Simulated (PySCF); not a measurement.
# Bond length, frequency and bond energy of HAt by level of theory

State: ¹Σ⁺ (singlet), closed shell. Set-up: basis H cc-pVTZ, At cc-pVTZ-PP with ECP60; scalar-relativistic core potentials; PySCF 2.14. De refers to H + At in their high-spin ground configurations, without counterpoise correction. A positive dipole means H(−)At(+).

```
      Level  Re (Å)  ωe (cm⁻¹)  De (eV)  μ (D)  CPU s a point (SCF and correlation, without the integrals)
        RHF   1.689       2280     1.94  -0.16                                                       0.092
    RHF-MP2   1.686       2261     3.06    n/a                                                        0.16
RHF-SCS-MP2   1.690       2235     3.07    n/a                                                         n/a
   RHF-CCSD   1.695       2195     3.07    n/a                                                         n/a
RHF-CCSD(T)   1.698       2177     3.12    n/a                                                         3.2
        PBE   1.719       2096     3.13  -0.09                                                        0.79
     r²SCAN   1.706       2157     3.08  -0.14                                                         1.1
       PBE0   1.703       2180     3.05  -0.13                                                         1.7
      B97-3   1.704       2174     3.00  -0.09                                                        0.64
  BHandHLYP   1.695       2221     2.95  -0.13                                                        0.63
    LC-ωPBE   1.689       2263     2.92  -0.14                                                         1.3
     B2PLYP   1.701       2183     3.07  -0.12                                                         0.8
```

The bond length runs from 1.686 Å (RHF-MP2) to 1.719 Å (PBE). De spans 1.94 eV (RHF, mean field) to 3.13 eV (PBE, GGA). Correlation at CCSD(T) changes the Hartree–Fock bond energy by +1.18 eV; the triples alone change it by +0.05 eV.

Correlated steps freeze 4 core orbitals. These are scalar-relativistic numbers at best; spin–orbit coupling would shift them, the dissociation energy most. Where the molecule has an RHF reference, its open-shell atoms are computed with UHF. B2PLYP dipoles, levels and charges come from its SCF part alone.

The whole job (state search and all levels along the bond) took about 2.4 min on 1 thread of Arm Neoverse N1 (shared host), peak memory 0.62 GiB.
